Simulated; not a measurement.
Reactions of C$_{2}$H$_{6}$SZn (`C[CH2][Zn][SH]`).

Program: an electronic-structure code. Geometries: PBE0-D4/def2-TZVP. ΔE: electronic, gas phase. CCSD(T)/CBS is the MP2 limit (def2-TZVPP, def2-QZVPP) plus CCSD(T) − MP2 in def2-TZVPP, frozen cores. This one scheme is used for every species. Double bonds are as drawn, so ΔE can hold a change between cis and trans. For Ge outer-core shells are correlated without core-valence functions, which leaves a few kJ/mol of doubt a bond. Scalar relativity is left out up to krypton. One conformer a species, not always the lowest.

```csv
reaction,CCSD(T)/CBS(def2) (kcal/mol)
`C[CH2][Zn][SH]` → `[CH3][Zn][CH2]S`,27.3
`C[CH2][Zn][SH]` + HCl → `C[CH2][Zn][Cl]` + H₂S,-11.2
`C[CH2][Zn][SH]` + `C[CH2][Ge][OH]` → `C[CH2][Zn][CH2]C` + `[OH][Ge][SH]`,3.3
`C[CH2][Zn][SH]` + HCl → `[SH][Zn][Cl]` + `CC`,?
`C[CH2][Zn][SH]` + H₂O → `[OH][Zn][SH]` + `CC`,?
`C[CH2][Zn][SH]` + NH₃ → `C[CH2][Zn][NH2]` + H₂S,?
`C[CH2][Zn][SH]` + `CC/C=C\Cl` → `[SH][Zn][Cl]` + `CC/C=C\CC`,-43.4
`C[CH2][Zn][SH]` → `CS[CH2][ZnH]`,35.7
`C[CH2][Zn][SH]` + CH₃OH → `O[CH2][Zn][SH]` + `CC`,2.8
`C[CH2][Zn][SH]` + `CC` → `C[CH2][Zn][CH2]C` + H₂S,32.9
```

Q: Fill in the missing values. (An estimate is asked.)

A: the program gave: `C[CH2][Zn][SH]` + HCl → `[SH][Zn][Cl]` + `CC`: -38.8 kcal/mol; `C[CH2][Zn][SH]` + H₂O → `[OH][Zn][SH]` + `CC`: -15.5 kcal/mol; `C[CH2][Zn][SH]` + NH₃ → `C[CH2][Zn][NH2]` + H₂S: +20.3 kcal/mol.

Largest T1 diagnostic: 0.016, for `[OH][Zn][SH]`.

Wall-clock times of runs on species here: PBE0-D4/def2-TZVP vibrational analysis (16 runs), 0.8 s to 7.7 min each. They ran on 2 to 4 threads of various AMD EPYC, Arm Neoverse and Intel Xeon processors (where recorded), plus one NVIDIA H100 GPU for one of the runs. Some shared hosts and GPUs; development build.
